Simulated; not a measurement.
All-electron atom: neutral thorium in [Rn] 6d2 7s2.

Method: scalar-relativistic Kohn-Sham, PBEsol, spin-unpolarised, spherical densities, point nucleus; hard spherical wall at 8 bohr; computed with a radial shooting solver on a logarithmic mesh with Libxc functionals.

Energy parts (hartree):
| part | energy |
|---|---|
| total | -26441.0304 |
| kinetic | 30855.2890 |
| electron-nucleus | -66725.2646 |
| Hartree | 9875.8950 |
| exchange-correlation | -446.9497 |

Orbitals (lengths in bohr, moments of r in powers of bohr):
orbital  occ.  eigenvalue (hartree)       <r^4>
1s          2             -4043.428   2.194e-07
2s          2             -749.7728  0.00003040
2p          6             -627.1902  0.00002716
3s          2             -187.8905    0.001075
3p          6             -153.6850    0.001265
3d         10             -123.0789   0.0009746
4s          2             -47.20671     0.02205
4p          6             -36.02837     0.03042
4d         10             -24.46407     0.03866
4f         14             -12.07977     0.04687
5s          2             -10.38217      0.4139
5p          6              -6.97402      0.6836
5d         10              -3.31315       1.457
6s          2              -1.66340       9.862
6p          6              -0.83362       23.61
6d          2              -0.09275       181.5
7s          2              -0.14221       353.0
7p          0               0.00310       613.0
7d          0               0.21717       904.0

The highest occupied level is 6d at -2.524 eV. The density falls to 0.001 e/bohr^3 at r = 5.42 bohr. Summed over all electrons, <r^2> = 103.3 bohr^2, which gives a Langevin (diamagnetic) susceptibility term of -81.8 x 10^-6 cm^3/mol.

Time and hardware: the calculation behind this took 0.17 s of wall time on one thread (processor not recorded).
